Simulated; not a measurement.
Saddle point of CH7AlClN, singlet (CH₅AlClN ([CH3][Al]([NH2])[Cl]) + H₂ → CH₄AlCl ([CH3][AlH][Cl]) + NH₃ (still joined by a long Al–N bond); bonds formed: Al1–H6, N2–H5; bonds broken: H5–H6; bonds weakened to dative contacts: Al1–N2), PBE0-D4/def2-TZVP structure:

```tsv
atom	x (Å)	y (Å)	z (Å)
Al1	-0.3500	0.3182	0.3427
N2	1.4964	0.1859	0.7062
C3	-1.0068	-0.2200	-1.3985
Cl4	-1.2328	1.8851	1.4547
H5	0.6777	-0.7697	1.3225
H6	-0.2672	-1.0977	1.4600
H7	2.1701	-0.1480	0.0307
H8	1.9428	0.8197	1.3552
H9	-2.0747	-0.4527	-1.3682
H10	-0.8709	0.5832	-2.1299
H11	-0.4847	-1.1043	-1.7754
```

Energies are electronic, without zero-point energy. Barriers and step energies count from the start structure reached by relaxing down the imaginary mode; all methods use the PBE0-D4 structures, on which another method's saddle can fall below an end. Computed with an electronic-structure code (basis: def2-TZVPP, with def2-QZVPP for the basis limit); correlated methods freeze the cores. B3LYP uses VWN-RPA correlation. Extrapolation: Hartree–Fock as exp(−7.88 √X), correlation as X^−2.97.

| method | barrier (kcal/mol) | step energy (kcal/mol) |
| --- | --- | --- |
| SPW92 | 9.56 | -13.83 |
| PBE-D4 | ? | -10.68 |
| BLYP-D4 | ? | -8.37 |
| r2SCAN-D4 | 17.30 | -11.06 |
| B97M-V | 18.23 | -13.91 |
| PBE0-D4 | 17.65 | -12.65 |
| B3LYP-D4 | 20.81 | -10.21 |
| r2SCAN0-D4 | 18.81 | -12.42 |
| BHLYP-D4 | 23.08 | -12.36 |
| CAM-B3LYP-D4 | ? | -11.37 |
| wB97X-V | 21.26 | -12.14 |
| wB97M-V | 21.77 | -11.15 |
| B2PLYP | 21.78 | -10.32 |
| PBE-QIDH | 19.92 | -12.95 |
| RPA on PBE | 22.09 | -11.65 |
| HF | 30.27 | -13.53 |
| MP2 | 22.16 | -10.39 |
| CCSD | 23.43 | -12.15 |
| CCSD(T) | 22.26 | -11.68 |

Fill in the withheld barriers. (Judge from chemistry; the value comes from the calculation.)

The calculation gives: BLYP-D4 19.90; CAM-B3LYP-D4 20.93; PBE-D4 15.95 kcal/mol. Each is the energy of the saddle less that of the start structure, by the same method.

For comparison, the barrier by CCSD(T) at an estimated basis limit (MP2 extrapolated from triple and quadruple zeta, plus CCSD(T) − MP2 in triple zeta) is 22.37 kcal/mol.

The T1 diagnostic stays at or below 0.010.

Labels in which every atom is bracketed show which atoms are joined, not bond orders.

For scale, one of the runs: CCSD(T)/def2-TZVPP, 244 basis functions, launched by `dft run in.yaml --threads 4 --pin off --events-out ev --progress --plain --max-ram 9574MiB`. Time: 100 s of wall clock on 4 CPU threads of an Arm Neoverse V1; the host was shared. Peak host memory: 4.6 GiB.
